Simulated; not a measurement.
def2 core potentials replace the inner electrons of Sb.

# Ga15Sb15H36 rod of 6 cages (charge 0, multiplicity 1)

All values below come from PBE-D3(BJ)/def2-SVP run with an electronic-structure code.

The HOMO comes out as -4.98 eV and the dipole moment is 29.55 D. The LUMO is -3.36 eV and the HOMO–LUMO gap comes out as 1.62 eV. The vertical ionisation energy (Delta-SCF) comes out as 6.27 eV and the vertical electron affinity (Delta-SCF) comes out as 2.10 eV. The total energy is -884119.29 eV.

```xyz
66

Ga    -0.8478     2.2888    -0.9868
Sb    -2.3486     0.7089     0.5503
Sb     0.7877     0.7877    -2.4029
Sb     0.7784     3.8208     0.6213
Ga    -4.0211    -0.9050    -0.9190
Ga    -0.8294    -0.8294    -3.9687
Ga    -0.8405    -0.8405     2.0462
Ga     2.2888    -0.8478    -0.9868
Ga     2.2613     2.2613    -4.0826
Ga     2.3316     2.3316     2.1461
Ga     2.2934     5.4246    -0.8740
Sb    -2.3429    -2.3429    -2.3556
Sb     0.7089    -2.3486     0.5503
Sb     0.7458     0.7458     3.5815
Sb     3.8208     0.7784     0.6213
Sb     3.7924     3.7924    -2.3239
Ga    -0.9050    -4.0211    -0.9190
Ga     5.4246     2.2934    -0.8740
Sb    -5.4530    -2.4636     0.6967
Sb    -2.3565    -2.3565     3.6037
Sb     3.8724     3.8724     3.7371
Sb     3.9032     6.7870     0.8716
Ga    -3.9200    -3.9200    -3.9408
Ga    -4.0672    -4.0672     2.2783
Ga     5.5883     5.5883     2.5690
Sb    -2.4636    -5.4530     0.6967
Sb     6.7870     3.9032     0.8716
Ga    -7.2130    -4.0145    -0.7375
Sb    -5.3291    -5.3291    -2.1272
Ga    -4.0145    -7.2130    -0.7375
H     -1.6809     3.3917    -1.7573
H     -3.0967     1.7260     1.7321
H      0.0079     4.8477     1.7787
H     -4.9151     0.1491    -1.6924
H      0.2426    -1.7408    -4.6927
H     -1.7408     0.2426    -4.6927
H      3.3917    -1.6809    -1.7573
H      3.3796     1.3885    -4.7759
H      1.3885     3.3796    -4.7759
H      1.5036     6.5639    -1.6295
H      1.7260    -3.0967     1.7321
H     -0.0814     1.7344     4.7200
H      1.7344    -0.0814     4.7200
H      4.8477     0.0079     1.7787
H      4.8983     4.8983    -3.0586
H      0.1491    -4.9151    -1.6924
H      6.5639     1.5036    -1.6295
H     -6.2455    -1.4008     1.8005
H     -3.0536    -1.2475     4.7244
H     -1.2475    -3.0536     4.7244
H      2.9185     4.7350     4.8752
H      4.7350     2.9185     4.8752
H      3.0438     7.9348     1.8199
H      4.8970     7.9300     0.0594
H     -2.9088    -4.8862    -4.6819
H     -4.8862    -2.9088    -4.6819
H     -4.8108    -4.8108     3.4586
H      6.4605     6.4605     3.5461
H     -1.4008    -6.2455     1.8005
H      7.9348     3.0438     1.8199
H      7.9300     4.8970     0.0594
H     -7.9834    -2.9725    -1.6445
H     -7.9083    -4.9301     0.3499
H     -6.3237    -6.3237    -3.1244
H     -2.9725    -7.9834    -1.6445
H     -4.9301    -7.9083     0.3499
```
Charge 0, spin multiplicity 1.
